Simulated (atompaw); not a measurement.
# Logarithmic derivatives: Sr, PAW (atompaw)

- Element: Sr (Z = 38)
- Generator: atompaw 4.2.0.5
- Type: PAW
- Functional: PBE
- Relativity: scalar-relativistic
- Frozen core: [Ar] 3d10
- Valence charge: 10
- Reference configuration: 4s2 4p6 4d0 5s2 5p0
- Partial waves: 4s (bound): rc 2.30 bohr; 5s (bound): rc 3.00 bohr; 4p (bound): rc 2.15 bohr; 5p (bound, empty): rc 3.00 bohr; 4d (bound, empty): rc 2.55 bohr; 4d channel at 1.05 Ry: rc 2.55 bohr
- Local potential: bessel scheme, radius 2.35 bohr
- Core correction: smooth core density matched at 2.40 bohr
- Augmentation charge: sinc compensation charge, radius 2.85 bohr; PAW radius 3.00 bohr; waves and projectors: custom polynom vanderbiltortho

The phase is arctan(r·u′/u) with u = r·R(r), unwrapped; energies in Ry, scanned from -5 to 5 Ry. A pole is an energy at which the radial function vanishes at the test radius. The pseudo phase is shifted by a multiple of π to meet the all-electron one at the reference energy, and phase errors are pseudo minus all-electron; the curves can meet again beyond the range given. Levels narrower than the energy grid can be missing from the lists of poles.

```tsv
channel	radius (bohr)	reference energy (Ry)	poles, all-electron	poles, pseudo	unbroken range about the reference energy with phases within 0.05 rad	phase error 1 Ry above the reference energy (rad)
s	3.00	-0.26	-2.96, 2.33	-2.96, 2.25	below 3.8	-0.004
p	3.00	-0.09	-1.54, 3.35	-1.54, 3.33	the whole range	-0.003
d	3.00	-0.09	0.60	0.60	the whole range	+0.000
```

Phases in the s channel:

| E (Ry) | all-electron | pseudo |
| --- | --- | --- |
| -5.00 | 1.404 | 1.404 |
| -4.76 | 1.399 | 1.399 |
| -4.52 | 1.392 | 1.392 |
| -4.28 | 1.384 | 1.384 |
| -4.04 | 1.375 | 1.374 |
| -3.80 | 1.362 | 1.362 |
| -3.56 | 1.343 | 1.342 |
| -3.32 | 1.301 | 1.300 |
| -3.08 | 0.791 | 0.791 |
| -2.84 | -1.694 | -1.694 |
| -2.60 | -1.756 | -1.756 |
| -2.36 | -1.785 | -1.785 |
| -2.12 | -1.809 | -1.809 |
| -1.88 | -1.833 | -1.833 |
| -1.64 | -1.861 | -1.861 |
| -1.40 | -1.895 | -1.895 |
| -1.16 | -1.939 | -1.939 |
| -0.92 | -2.000 | -2.000 |
| -0.68 | -2.090 | -2.090 |
| -0.44 | -2.237 | -2.237 |
| -0.20 | -2.504 | -2.504 |
| 0.04 | -3.005 | -3.006 |
| 0.28 | -3.655 | -3.658 |
| 0.52 | -4.092 | -4.096 |
| 0.76 | -4.322 | -4.326 |
| 1.00 | -4.453 | -4.457 |
| 1.24 | -4.536 | -4.540 |
| 1.48 | -4.593 | -4.598 |
| 1.72 | -4.636 | -4.642 |
| 1.96 | -4.670 | -4.677 |
| 2.20 | -4.699 | -4.707 |
| 2.44 | -4.724 | -4.733 |
| 2.68 | -4.747 | -4.758 |
| 2.92 | -4.768 | -4.783 |
| 3.16 | -4.790 | -4.809 |
| 3.40 | -4.812 | -4.839 |
| 3.64 | -4.837 | -4.873 |
| 3.88 | -4.864 | -4.918 |
| 4.12 | -4.897 | -4.980 |
| 4.36 | -4.939 | -5.080 |
| 4.60 | -4.996 | -5.268 |
| 4.84 | -5.079 | -5.717 |

Time and hardware: the atompaw run behind this took 5.1 s (wall time) on one thread (processor not recorded).
